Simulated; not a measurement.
Results of a calculation; reference values are marked as such.
Q: All-electron atom: Bk I in [Rn] 5f9 7s1 6f1 (not the ground configuration). Level of theory: Dirac Kohn-Sham, PBEsol, spin-unpolarised, spherical densities, finite nucleus; open shells fill j = l - 1/2 first; Fermi nuclear charge, rms radius 5.82 fm (estimated from 0.836 A^(1/3) + 0.57 fm) (a radial shooting solver on a logarithmic mesh with Libxc functionals). Some entries of the table are withheld. Estimate them.

| orbital | occ. | eigenvalue (hartree) | r(max) (bohr) | <r^2> (bohr^2) |
|---|---|---|---|---|
| 1s1/2 | 2 | -4838.489 | 0.007364 | 0.0002250 |
| 2s1/2 | 2 | -922.4419 | 0.04473 | 0.003283 |
| 2p1/2 | 2 | -892.4110 | (1) | 0.002230 |
| 2p3/2 | 4 | -708.9019 | (2) | 0.003388 |
| 3s1/2 | 2 | -236.8448 | 0.1266 | 0.02128 |
| 3p1/2 | 2 | -222.8554 | 0.1167 | 0.01898 |
| 3p3/2 | 4 | -179.9907 | 0.1357 | 0.02504 |
| 3d3/2 | 4 | -157.7630 | 0.1038 | 0.01865 |
| 3d5/2 | 6 | -149.3364 | 0.1088 | 0.02025 |
| 4s1/2 | 2 | -62.24159 | 0.2810 | 0.09758 |
| 4p1/2 | 2 | -55.77803 | 0.2763 | (3) |
| 4p3/2 | 4 | -44.30276 | 0.3124 | (4) |
| 4d3/2 | 4 | -34.01430 | 0.2993 | 0.1205 |
| 4d5/2 | 6 | -31.94400 | 0.3095 | 0.1287 |
| 4f5/2 | 6 | -18.38758 | 0.2598 | 0.1186 |
| 4f7/2 | 8 | -17.82428 | 0.2642 | 0.1224 |
| 5s1/2 | 2 | -14.22131 | 0.5755 | 0.4054 |
| 5p1/2 | 2 | -11.59931 | 0.5886 | 0.4346 |
| 5p3/2 | 4 | -8.70812 | 0.6617 | 0.5540 |
| 5d3/2 | 4 | (5) | 0.7053 | 0.6817 |
| 5d5/2 | 6 | (6) | 0.7287 | 0.7321 |
| 6s1/2 | 2 | -2.15632 | 1.216 | 1.991 |
| 6p1/2 | 2 | -1.38990 | (7) | 2.508 |
| 6p3/2 | 4 | -0.94514 | (8) | 3.513 |
| 5f5/2 | 6 | -0.32498 | 0.8911 | 1.875 |
| 7s1/2 | 1 | -0.27496 | 3.156 | 14.78 |
| 5f7/2 | 3 | -0.27173 | 0.9102 | 2.057 |
| 6d3/2 | 0 | -0.19062 | 2.204 | 10.19 |
| 6d5/2 | 0 | -0.16908 | 2.347 | 11.65 |
| 7p1/2 | 0 | -0.15159 | 3.903 | 23.86 |
| 7p3/2 | 0 | -0.11542 | 4.585 | 33.48 |
| 6f5/2 | 1 | (9) | 16.49 | 321.2 |
| 6f7/2 | 0 | (10) | 16.50 | 321.5 |

A: 
(1) 2p1/2 r(max) (bohr): 0.03138
(2) 2p3/2 r(max) (bohr): 0.04099
(3) 4p1/2 <r^2> (bohr^2): 0.09655
(4) 4p3/2 <r^2> (bohr^2): 0.1229
(5) 5d3/2 eigenvalue (hartree): -4.85597
(6) 5d5/2 eigenvalue (hartree): -4.42608
(7) 6p1/2 r(max) (bohr): 1.321
(8) 6p3/2 r(max) (bohr): 1.535
(9) 6f5/2 eigenvalue (hartree): -0.01562
(10) 6f7/2 eigenvalue (hartree): -0.01561

The run behind this took 0.26 s on one thread of Arm Neoverse V2. The host was shared, so the time is rough.
